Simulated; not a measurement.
A structure relaxed at r2SCAN-D4/def2-SVP, charge 0, singlet:

```xyz
22

Ru   -0.185   -0.621    0.249
C     1.174    1.204    0.007
C     1.765    2.019    1.113
C     1.779    0.092   -0.651
C     0.910   -0.341   -1.714
C    -0.232    0.513   -1.719
C    -0.087    1.452   -0.652
H     0.987    2.415    1.781
H     2.318    2.879    0.697
H     2.468    1.425    1.714
H     2.746   -0.345   -0.397
H     1.100   -1.161   -2.406
H    -1.069    0.458   -2.416
H    -0.789    2.247   -0.399
C    -0.814   -0.308    1.962
O    -1.187   -0.064    3.030
C     0.185   -2.394    0.644
O     0.451   -3.497    0.872
Ge   -2.474   -1.372   -0.311
H    -2.497   -2.119   -1.667
H    -3.432   -0.165   -0.465
H    -3.115   -2.319    0.726
```

(1) Give its formula, name or SMILES.

(2) Summarise the bond lengths by kind (pairs closer than 1.2 times the sum of covalent radii, bridged metal pairs left out).

Answers

(1) Ru(C5H4Me)(CO)2(GeH3) (C8H10GeO2Ru).

(2) 7 × C–Ru 1.85 to 2.29 Å; 6 × C–C 1.43 to 1.50 Å; 2 × C–O 1.16 Å; 1 × Ge–Ru 2.47 Å; 7 × C–H 1.09 to 1.10 Å; 3 × Ge–H 1.54 to 1.55 Å. The metal has 8 neighbours: C 2.29 Å, C 2.28 Å, C 2.26 Å, C 2.27 Å, C 2.26 Å, C 1.85 Å, C 1.85 Å, Ge 2.47 Å.

In the def2 sets Ru takes a core potential; there is no spin–orbit coupling.

Timing: the r2SCAN-D4/def2-SVP relaxation behind this (22 atoms in its input) took 95 s on 4 threads of Arm Neoverse V2. The command was `dft run in.yaml --threads 4 --pin off --events-out ev --progress --plain --max-ram 6963MiB`. The host was shared with other jobs. The program was a development build.
